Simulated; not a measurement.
`S[SiH2][CH2][GeH3]` → `[CH2][GeH3]`• + `[SiH2]S`•  (homolysis of the C–Si bond)

Computed with an electronic-structure code on PBE0-D4/def2-TZVP structures; ΔE is electronic, products minus reactants. CCSD(T)/CBS is the MP2 limit (def2-TZVPP, def2-QZVPP) plus CCSD(T) − MP2 in def2-TZVPP, frozen cores. Functionals use def2-TZVPP. No spin–orbit coupling; open shells (•) take unrestricted orbitals. For Ge outer-core shells are correlated without core-valence functions, which leaves a few kJ/mol of doubt a bond. Scalar relativity is left out up to krypton. Each species was taken in one conformer, which may not be the lowest.

`S[SiH2][CH2][GeH3]`:

Z-matrix (Å, degrees):
```
Si
C 1 1.862
S 1 2.143 2 112.4
H 1 1.485 2 110.5 3 -115.1
H 1 1.488 2 110.8 3 123.6
Ge 2 1.964 1 113.8 3 48.9
H 2 1.094 1 110.2 3 -73.0
H 2 1.095 1 108.5 3 170.0
H 3 1.344 1 94.8 2 63.0
H 6 1.538 2 110.0 1 39.6
H 6 1.540 2 109.4 1 159.1
H 6 1.535 2 110.2 1 -81.1
```

`[CH2][GeH3]`•:

Z-matrix (Å, degrees):
```
Ge
C 1 1.919
H 1 1.537 2 110.0
H 1 1.543 2 110.8 3 -119.7
H 1 1.538 2 110.1 3 120.9
H 2 1.084 1 122.0 3 -155.4
H 2 1.084 1 122.0 3 27.0
```

`[SiH2]S`•:

Z-matrix (Å, degrees):
```
Si
S 1 2.132
H 1 1.492 2 111.4
H 1 1.488 2 105.0 3 119.6
H 2 1.344 1 94.7 3 53.7
```

| level | ΔE (kJ/mol) |
| --- | --- |
| LDA (SPW92) | 422.0 |
| B97M-V | 372.6 |
| r2SCAN0 | 352.0 |
| HF/CBS(def2) | 266.7 |

Task: What does CCSD(T)/CBS give? (An estimate is asked.)

Result: the program gave: +392.6 kJ/mol. The listed levels differ from it by 29.4, -20.0, -40.6, -125.9 kJ/mol.

Largest T1 diagnostic among the species: 0.016.

Leaving LDA and LC-ωPBE aside and taking each functional with its dispersion term where it has one, the values, not all of them listed here, spread over 38.8 kJ/mol, from r2SCAN-D4 to ωB97M-V. LDA lies +65.5 kJ/mol from PBE without D4, its usual overbinding. The D4 term adds +20.1 kJ/mol with B3LYP and +11.2 kJ/mol with PBE0; it sums over pairs of atoms, weighted by their polarisabilities, and B3LYP, whose exchange is more repulsive, gets the larger term.

CCSD(T)/CBS has its own doubt, a few kJ/mol and more with outer-core shells, so smaller differences from it don't rank the levels.

B3LYP here is the variant with VWN-RPA as its local correlation; programs differ in this.

Wall times of runs on species here (5 to 12 atoms): LC-wPBE/def2-TZVPP single point, 2.3 s on 4 threads; r2SCAN-D4/def2-TZVPP single point (3 runs), 2.2 to 6 s each on 2 to 4 threads; B97M-V/def2-TZVPP single point (3 runs), 3.1 to 10 s each on 2 to 4 threads; PBE0-D4/def2-TZVP relaxation (3 runs), 7 to 24 s each on 2 to 4 threads; MP2/def2-QZVPP single point (3 runs), 3.4 to 26 s each on 2 to 4 threads; CCSD(T)/def2-TZVPP single point (3 runs), 8.5 s to 1.9 min each on 2 to 4 threads. The processor was Intel Xeon Platinum 8581C (where recorded). Some hosts were shared with other jobs. The program was a development build.
